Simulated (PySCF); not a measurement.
Here is a job for PySCF.
```python
from pyscf import gto, scf, dft, solvent

mol = gto.M(
    atom='''
B     0.24373563    0.45839347    0.27642896
F     0.40069658    1.75039466    0.54445753
S    -0.98575872   -0.01398388   -0.95784225
C    -1.63970391    1.61963906   -1.43824492
H    -2.08212509    2.09869035   -0.57088229
H    -2.39204665    1.43886354   -2.19815421
H    -0.83351821    2.22662323   -1.83716652
S     1.26160712   -0.72409701    1.15794465
C     0.69008222   -2.31189081    0.45880192
H    -0.37144453   -2.42962904    0.64926711
H     1.25517386   -3.09065017    0.95836212
H     0.88316890   -2.32661226   -0.60866910
''',
    basis='6-31g',
    verbose=4,
)

mf = dft.RKS(mol)
mf.xc = 'pbe'
mf = mf.PCM()
mf.with_solvent.method = 'IEF-PCM'
mf.with_solvent.eps = 46.826
mf.with_solvent.vdw_scale = 1.4
mf.kernel()
mf.analyze()
```

Task: Predict the total energy from PBE/6-31G, IEF-PCM(dimethylsulfoxide) (PySCF).

Result: -1000.2880 Eh

Task: What is the computed dipole moment (PBE/6-31G, IEF-PCM(dimethylsulfoxide))?

Result: 2.15 D

Task: What HOMO energy does PBE/6-31G, IEF-PCM(dimethylsulfoxide) give?

Result: -5.90 eV

Task: Predict the number of basis functions from PBE/6-31G, IEF-PCM(dimethylsulfoxide).

Result: 74

Task: Estimate the nuclear repulsion energy that PBE/6-31G, IEF-PCM(dimethylsulfoxide) returns for this input.

Result: 350.0618 Eh
